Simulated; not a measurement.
Reactions of C2H6BNS (`CNBC=S`).

Computed with an electronic-structure code on PBE0-D4/def2-TZVP structures; ΔE is electronic, products minus reactants. CCSD(T)/CBS adds triple-zeta CCSD(T) − MP2 to the extrapolated MP2 energy (def2 sets, frozen cores). This one scheme is used for every species. Each species was taken in one conformer, which may not be the lowest. Close contacts that the SMILES don't draw, and that count in the energies: S···B 2.17 Å in `BC=S`.

```csv
reaction,CCSD(T)/CBS(def2) (kcal/mol)
`CNBC=S` + H₂ → `BC=S` + CH₃NH₂,29.4
`CNBC=S` + H₂S → `S=CS` + `BNC`,4.5
`CNBC=S` + H₂ → `BNC` + `C=S`,?
`CNBC=S` + NH₃ → `CNBN` + `C=S`,-16.1
`CNBC=S` + HCl → `CNBCl` + `C=S`,-17.9
```

Fill in the missing values. (An estimate is asked.)

Computed: `CNBC=S` + H₂ → `BNC` + `C=S`: -1.4 kcal/mol.

Largest T1 diagnostic: 0.021, for `BC=S`.

Wall-clock times of runs on species here: PBE0-D4/def2-TZVP vibrational analysis (11 runs), 0.15 s to 2.6 min each. They ran on 2 to 4 threads of various AMD EPYC, Arm Neoverse and Intel Xeon processors (where recorded). Some shared hosts; development build.
